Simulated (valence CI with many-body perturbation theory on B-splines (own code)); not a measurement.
Ac²⁵⁺: electric-dipole lines

Method: relativistic CI+MBPT: four valence electrons over a frozen Dirac-Fock core [Kr] 4d10 4f14, a basis of 11 s, 11 p, 9 d, 7 f, 5 g, 2 h, 1 i functions for each j, with the one-electron correlation potential Σ1 (screened to all orders), the two-electron term Σ2, the three-electron term Σ3, Breit, model QED; selected single and double excitations, second order for the rest (own B-spline code, finite nucleus).

No measured levels were compared; by estimate levels hold to about 250 cm⁻¹ or 0.2 % of their energy and the worst to 1 %, as in measured heavy ions of charge 2 to 7. The list stops below the first excitations out of the core.

Lines 1 to 8 of 8 in falling wavelength, among levels below 1006400 cm⁻¹, chosen from the strongest by gf and those to the six lowest levels. Wavelengths and rates use the calculated energies, so an error of 2000 cm⁻¹ moves a line at 370.6 nm by 7.4 % and its rate by three times that or more. Electric multipoles are in the length gauge, E1 and E2 with the static RPA response of the core. Weak lines are less certain than strong ones. Lines between different terms over intervals too small for the method are left out, as are lines whose strength nearly cancels. The highest levels of a list are the least certain.

Levels are named by their leading jj configuration (3d3/2^4 stands for four electrons in 3d with j = 3/2), which in mixed levels can hold well under half, so a name can repeat and another be missing.

```tsv
λ vac (nm)	Upper	Lower	A (s⁻¹)	log gf	Branch %
370.6	(5s 5p1/2^2 5p3/2) J=2	(5s^2 5p3/2^2) J=2	1.28e+04	-3.88	0.0
205.6	(5s 5p1/2^2 5p3/2) J=1	(5s^2 5p3/2^2) J=0	5.18e+04	-4.01	0.0
109.7	(5s 5p1/2^2 5p3/2) J=1	(5s^2 5p3/2^2) J=2	1.41e+06	-3.12	0.0
21.69	(5s 5p1/2^2 5p3/2) J=2	(5s^2 5p1/2 5p3/2) J=2	6.24e+09	-0.66	45.2
20.80	(5s 5p1/2^2 5p3/2) J=2	(5s^2 5p1/2 5p3/2) J=1	7.55e+09	-0.61	54.8
19.04	(5s 5p1/2^2 5p3/2) J=1	(5s^2 5p1/2 5p3/2) J=2	2.07e+10	-0.47	9.9
18.35	(5s 5p1/2^2 5p3/2) J=1	(5s^2 5p1/2 5p3/2) J=1	5.32e+09	-1.09	2.5
10.38	(5s 5p1/2^2 5p3/2) J=1	(5s^2 5p1/2^2) J=0	1.84e+11	-0.05	87.6
```

How does gf follow from A for the line at 10.38 nm?

gf = 1.4992 × (2J+1)_upper × A / σ², with σ = 963602 cm⁻¹ and 2J+1 = 3: gf = 0.891.

The calculation behind this took 96 s of wall time on one thread of Intel Xeon Platinum 8581C (Emerald Rapids). The host was shared, so the time is rough.
